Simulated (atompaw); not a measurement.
# technetium: PAW (atompaw) pseudisation with PBE, scalar-relativistic reference atom.

The input file (atompaw 4.2.0.5):

```
Tc 43
GGA-PBE scalarrelativistic loggrid 1500 logderivrange -10 5 376
5 5 4 0 0 0
5 0 0
5 1 0
4 2 4
0 0 0
c
c
c
v
v
c
c
v
v
c
v
2
2.10 1.90 1.60 1.50
n
n
y
-1.45
n
bloechl sinc
bessel
PWSCFOUT
UPFDX 0.0125d0 UPFXMIN -7.d0 UPFZMESH 43.d0
END
```

Command:

```bash
atompaw < Tc.input > Tc.log
```

The program printed (summary file):

```
Completed calculations for Tc (AE)

 Exchange-correlation type: GGA, Perdew-Burke-Ernzerhof

 Radial integration grid is logarithmic
 r0 =   2.0011262E-04 h =   8.6048428E-03   n =      1500 rmax =   8.0000000E+01

 Scalar relativistic calculation

 AEatom converged in  25 iterations
   nz     =  43.00
   delta  =       4.416229902779E-17

 All Electron Orbital energies:
  n  l      occupancy      energy
  1  0      2.0000000E+00 -1.5361071E+03
  2  0      2.0000000E+00 -2.2111455E+02
  3  0      2.0000000E+00 -4.0389891E+01
  4  0      2.0000000E+00 -7.6196706E+00
  5  0      0.0000000E+00 -2.0399557E+00
  2  1      6.0000000E+00 -1.9813095E+02
  3  1      6.0000000E+00 -3.2844759E+01
  4  1      6.0000000E+00 -5.5402486E+00
  5  1      0.0000000E+00 -1.5713265E+00
  3  2      1.0000000E+01 -2.0637543E+01
  4  2      4.0000000E+00 -2.5837614E+00

 Total energy
   Total                    :    -8567.38390818018524

 ---
 Completed calculations for Tc (SC)

 Exchange-correlation type: GGA, Perdew-Burke-Ernzerhof

 Radial integration grid is logarithmic
 r0 =   2.0011262E-04 h =   8.6048428E-03   n =      1500 rmax =   8.0000000E+01

 Scalar relativistic calculation

 SCatom converged in   3 iterations
   nz     =  43.00
   delta  =       8.817050905058E-18

 Valence Electron Orbital energies:
  n  l      occupancy      energy
   4  0      2.0000000E+00 -7.6196706E+00
   5  0      0.0000000E+00 -2.0399557E+00
   4  1      6.0000000E+00 -5.5402486E+00
   5  1      0.0000000E+00 -1.5713265E+00
   4  2      4.0000000E+00 -2.5837614E+00

 Total energy
   Total                    :    -8567.38390817912295
   Valence                  :     -391.68217950730070

 PAW parameters:
       lmax =            2
         rc =    2.1003108452432668
        irc =         1077
   rc_shape =    1.9106101197083887
    rc_vloc =    1.6085064861957967
    rc_core =    1.5014908159305458
   Vloc: truncated form - Vps(r)=A.sin(qr)/r for r<rc
   Projector type: Bloechl + Gram-Schmidt ortho.
   Sinc^2 compensation charge shape zeroed at   1.9106E+00

 Number of basis functions     6
 No.   n  nodes  l      Energy         Cp coeff         Occ
  1    4    3    0   -0.7619671E+01  0.2065570E+01  0.2000000E+01
  2    5    4    0   -0.2039956E+01 -0.2115459E+01  0.0000000E+00
  3    4    2    1   -0.5540249E+01  0.5270393E+01  0.6000000E+01
  4    5    3    1   -0.1571327E+01  0.4299281E+01  0.0000000E+00
  5    4    1    2   -0.2583761E+01  0.6565394E+01  0.4000000E+01
  6  999    2    2   -0.1450000E+01  0.7451815E+01  0.0000000E+00

 Eigenvalues of overlap operator (in the basis of projectors):
    1        1.82152630E-02
    2        3.78503726E-01
    3        1.09228702E+00
    4        1.83294985E+00
    5        3.11656660E+00
    6        4.36219834E+00

 Orbital leakage outside PAW augmentation regions
   orb  is_core?  %out_of_sphere
   1 0    T           0.00
   2 0    T           0.00
   3 0    T           0.00
   4 0    F           0.95
   5 0    F          74.24
   2 1    T          -0.00
   3 1    T           0.00
   4 1    F           2.67
   5 1    F          85.67
   3 2    T           0.00
   4 2    F          16.19

 Summary of PAW energies
   Total valence energy     :   -391.68218740198841
   Smooth energy            :     66.08011452425075
   One center               :   -457.76230192623916
   Smooth kinetic           :     47.76633046367228
   Vloc energy              :     14.06015344738130
   Smooth exch-corr         :    -16.43654178002145
   One-center xc            :   -238.28653870533103
```

The run took about 1.5 s on one core of a shared server CPU.
